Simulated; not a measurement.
All-electron atom: the berkelium ion Bk3+ in [Rn] 5f8.

Method: scalar-relativistic Kohn-Sham, PBE, spin-polarised, spherical densities, point nucleus; open shells are filled with parallel spins first (spin-orbit coupling, left out, can overturn this in heavy ions); computed with a radial shooting solver on a logarithmic mesh with Libxc functionals.

Energy parts (hartree):
part                       energy
total                 -32076.0542
kinetic                38746.3288
electron-nucleus      -82045.9280
Hartree                11743.0584
exchange-correlation    -519.5134

Orbitals (lengths in bohr, moments of r in powers of bohr; <r^-3> diverges for s and p1/2):
orbital,occ.,eigenvalue (hartree),<r^4>,<r^-3>
1s down,1,-4865.649,1.460e-07,-
1s up,1,-4865.649,1.460e-07,-
2s up,1,-929.4788,0.00001947,-
2s down,1,-929.4781,0.00001947,-
2p up,3,-755.8596,0.00001887,59770
2p down,3,-755.8588,0.00001887,59770
3s up,1,-239.4041,0.0006856,-
3s down,1,-239.3761,0.0006855,-
3p up,3,-191.8612,0.0008570,14810
3p down,3,-191.8316,0.0008569,14810
3d up,5,-154.2410,0.0006668,1561
3d down,5,-154.2178,0.0006666,1561
4s up,1,-63.63459,0.01348,-
4s down,1,-63.61676,0.01348,-
4p up,3,-48.15497,0.01932,4005
4p down,3,-48.14037,0.01931,4004
4d up,5,-33.84020,0.02390,389.0
4d down,5,-33.82388,0.02387,388.9
4f up,7,-19.09474,0.02530,88.88
4f down,7,-19.06819,0.02522,88.87
5s up,1,-15.28898,0.2276,-
5s down,1,-15.20233,0.2256,-
5p up,3,-10.39766,0.3829,1002
5p down,3,-10.28499,0.3791,1010
5d up,5,-5.58874,0.7475,81.04
5d down,5,-5.45472,0.7437,81.88
6s up,1,-3.07915,5.181,-
6s down,1,-2.95664,5.412,-
6p up,3,-1.89401,12.48,165.7
6p down,3,-1.80539,13.44,156.9
5f up,7,-1.22138,5.006,9.566
5f down,1,-1.08957,5.933,9.329

The highest occupied level is 5f down at -29.649 eV. The density falls to 0.001 e/bohr^3 at r = 3.40 bohr. Spin moment in Bohr magnetons: 6. Summed over all electrons, <r^2> = 49.66 bohr^2, which gives a Langevin (diamagnetic) susceptibility term of -39.3 x 10^-6 cm^3/mol. For comparison, the ionisation energy in NIST's Atomic Spectra Database is 36.0 eV (semi-empirical). In exact Kohn-Sham theory the highest level is minus the ionisation energy, but local and semilocal functionals leave it too shallow, through self-interaction and a potential that decays too fast; potentials with the right tail come closer.

Run time: the run behind this took 0.84 s of wall time on one thread (processor not recorded).
